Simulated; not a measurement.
`[CH3][Ti]([CH3])([CH3])[NH2]`. Charge 0, multiplicity 1.

Z-matrix (Å, degrees):
```
C
Ti 1 2.073
H 1 1.097 2 108.8
H 1 1.095 2 111.2 3 119.8
H 1 1.095 2 111.0 3 -119.6
C 2 2.069 1 107.0 3 59.5
C 2 2.069 1 106.7 3 -58.9
N 2 1.878 1 108.7 3 -179.5
H 6 1.096 2 109.6 1 -48.0
H 6 1.096 2 110.0 1 -167.4
H 6 1.096 2 111.5 1 72.0
H 7 1.096 2 110.0 1 169.3
H 7 1.096 2 109.5 1 50.0
H 7 1.095 2 111.6 1 -70.0
H 8 1.011 2 125.3 1 -92.0
H 8 1.011 2 125.1 1 89.0
```

(1) List the harmonic frequencies (cm⁻¹, unscaled) at PBE0-D4/def2-TZVP. (An estimate is asked.)

Answers

(1) The program gave: 31i, 50, 55, 91, 138, 143, 145, 168, 173, 402, 410, 422, 449, 451, 482, 485, 509, 534, 583, 603, 729, 1143, 1144, 1156, 1403, 1407, 1408, 1412, 1414, 1418, 1521, 3012, 3013, 3015, 3105, 3106, 3108, 3109, 3110, 3117, 3552, 3652.

Wall-clock times of runs on this molecule (16 atoms): PBE0-D4/def2-TZVP relaxation, 46 s; PBE0-D4/def2-TZVP vibrational analysis, 3.6 min. They ran on 4 threads of Intel Xeon 6975P-C. The hosts were shared, so the times are rough. The program was a development build.
